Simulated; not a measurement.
Results of a calculation; reference values are marked as such.
Rn II, configuration [Hg] 6p4 7p1 (not the ground configuration). Code: a radial shooting solver on a logarithmic mesh with Libxc functionals. Model: Dirac Kohn-Sham, PBE, spin-unpolarised, spherical densities, point nucleus; open shells are shared between the two j in proportion to 2j + 1.

Unscreened Slater integrals over Kohn-Sham orbitals (cm^-1). Large and small components are both included.

integral          value
F0(7p3/2,7p3/2)   32407
F2(7p3/2,7p3/2)   18125
F0(7p3/2,7p1/2)   33649
G2(7p3/2,7p1/2)   18204
F0(7p3/2,6p3/2)   40377
F2(7p3/2,6p3/2)   10108
G0(7p3/2,6p3/2)  1903.1
G2(7p3/2,6p3/2)  2637.3
F0(7p3/2,6p1/2)   40830
G2(7p3/2,6p1/2)  2767.9
F0(7p1/2,7p1/2)   35150
F0(7p1/2,6p3/2)   43481
G2(7p1/2,6p3/2)  2942.6
F0(7p1/2,6p1/2)   43994
G0(7p1/2,6p1/2)  1944.9
F0(6p3/2,6p3/2)   84608
F2(6p3/2,6p3/2)   46227
F0(6p3/2,6p1/2)   89129
G2(6p3/2,6p1/2)   46829
F0(6p1/2,6p1/2)   94793

Time and hardware: the run behind this took 0.26 s (wall time) on one thread (processor not recorded).
